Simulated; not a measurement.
# Two structures, one formula

Two isomers of CH3B2Cl, singlet, relaxed at PBE0-D4/def2-TZVP (vibrations not checked).

A:

```csv
atom,x (Å),y (Å),z (Å)
B1,-0.1386,0.9041,-0.2374
C2,0.2457,0.1658,0.9340
B3,0.0358,-0.7958,-0.1018
Cl4,0.0242,-2.4554,-0.6249
H5,-0.3150,-0.0478,-1.1497
H6,-0.3725,1.9305,-0.7832
H7,0.5204,0.2986,1.9630
```

B:

Cl1  (-2.922, -1.699, -0.772)
C2  (0.140, 0.287, -0.740)
B3  (-0.266, 0.805, 0.451)
B4  (0.692, -0.358, 0.629)
H5  (0.376, 0.006, -1.754)
H6  (-1.918, -0.941, -0.490)
H7  (1.430, -1.239, 0.899)
(Å)

Computed with an electronic-structure code (basis: def2-TZVPP); correlated methods freeze the cores. B3LYP uses VWN-RPA correlation.

**Question.** Which structure is lower at CCSD(T), and by how much? (Judge from chemistry; the value comes from the calculation.)

**Answer.** Computed: A, by 328.0 kJ/mol (electronic energy, against the other). By their contacts, A is CH₃B₂Cl ([Cl][B]12[H][BH]1[CH]2) and B is a complex of CH₂B₂ ([B]1[BH][CH]1) + HCl.

All methods give the same order:

```json
{"method": "PBE-D4", "E(B) − E(A) (kJ/mol)": "349.2"}
{"method": "r2SCAN-D4", "E(B) − E(A) (kJ/mol)": "358.7"}
{"method": "PBE0-D4", "E(B) − E(A) (kJ/mol)": "364.9"}
{"method": "B3LYP-D4", "E(B) − E(A) (kJ/mol)": "344.1"}
{"method": "wB97M-V", "E(B) − E(A) (kJ/mol)": "351.0"}
{"method": "HF", "E(B) − E(A) (kJ/mol)": "355.3"}
{"method": "MP2", "E(B) − E(A) (kJ/mol)": "341.5"}
{"method": "CCSD", "E(B) − E(A) (kJ/mol)": "335.6"}
{"method": "CCSD(T)", "E(B) − E(A) (kJ/mol)": "328.0"}
```

No T1 diagnostic of these runs exceeds 0.014. The restricted Hartree–Fock reference is unstable towards an unrestricted one at one or more of these structures.

Labels in which every atom is bracketed show which atoms are joined, not bond orders.

Wall time of the runs with 7 atoms in the input: PBE-D4/def2-TZVPP (2 runs), 1.2 to 1.4 s each; PBE0-D4/def2-TZVPP (2 runs), 1.8 to 1.9 s each; B3LYP-D4/def2-TZVPP (2 runs), 1.8 to 2 s each; r2SCAN-D4/def2-TZVPP (2 runs), 2.1 to 3 s each; wB97M-V/def2-TZVPP (2 runs), 4.3 to 6.5 s each; CCSD(T)/def2-TZVPP (2 runs), 18 to 26 s each. They ran on 2 threads of Arm Neoverse V2 or Intel Xeon Platinum 8488C. This isn't a like-for-like benchmark. The hosts were shared with other jobs. The program was a development build.
